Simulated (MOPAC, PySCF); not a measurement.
C3H5N, SMILES `NCC#C`, neutral singlet in the gas phase. 

Cartesian coordinates (Å):
```xyz
9

C      2.0329    -0.1020     0.2404
C      0.8645    -0.3181     0.0637
C     -0.5674    -0.5300    -0.1454
N     -1.3928     0.6667    -0.0810
H      3.0690     0.0846     0.3964
H     -0.7187    -1.0048    -1.1195
H     -0.9338    -1.2457     0.5967
H     -1.2767     1.1128     0.8212
H     -1.0771     1.3364    -0.7725
```
Charge 0, multiplicity 1.

All levels are single points at this geometry (PBE0-D4/def2-TZVP); Pople sets use spherical d functions. Orbital energies aren't observables, and empty levels follow the basis.

| level | HOMO (eV) | LUMO (eV) | gap (eV) | dipole (D) | vertical IE, Delta-SCF (eV) |
|---|---|---|---|---|---|
| PBE-D3(BJ)/def2-TZVP in PySCF | -5.79 | -0.27 | 5.52 | 0.69 | 9.31 |
| PBE0-D4/def2-TZVP in PySCF | -7.27 | 0.68 | 7.95 | 0.76 | 9.57 |
| B3LYP/6-311+G** in PySCF | -7.06 | -0.12 | 6.94 | 0.86 | – |
| B3LYP/6-31G* in PySCF | -6.58 | 1.24 | 7.82 | 0.94 | 9.28 |
| BP86/6-31G* in PySCF | -5.44 | 0.34 | 5.78 | 0.88 | – |
| M06-2X/6-31G* in PySCF | -8.36 | 2.42 | 10.78 | 1.01 | – |
| SVWN5/6-31G* in PySCF | -5.39 | 0.23 | 5.62 | 0.90 | – |
| HF/3-21G in PySCF | -10.41 | 5.63 | 16.04 | 1.25 | – |
| HF/STO-3G in PySCF | -8.78 | 10.35 | 19.13 | 1.14 | – |
| AM1 in MOPAC | -10.41 | 1.67 | 12.08 | 1.37 | – |
| PM3 in MOPAC | -9.83 | 1.56 | 11.39 | 1.22 | – |
| PM6 in MOPAC | -9.95 | 1.40 | 11.35 | 1.32 | – |
| PM7 in MOPAC | -10.10 | 1.27 | 11.37 | 1.53 | – |
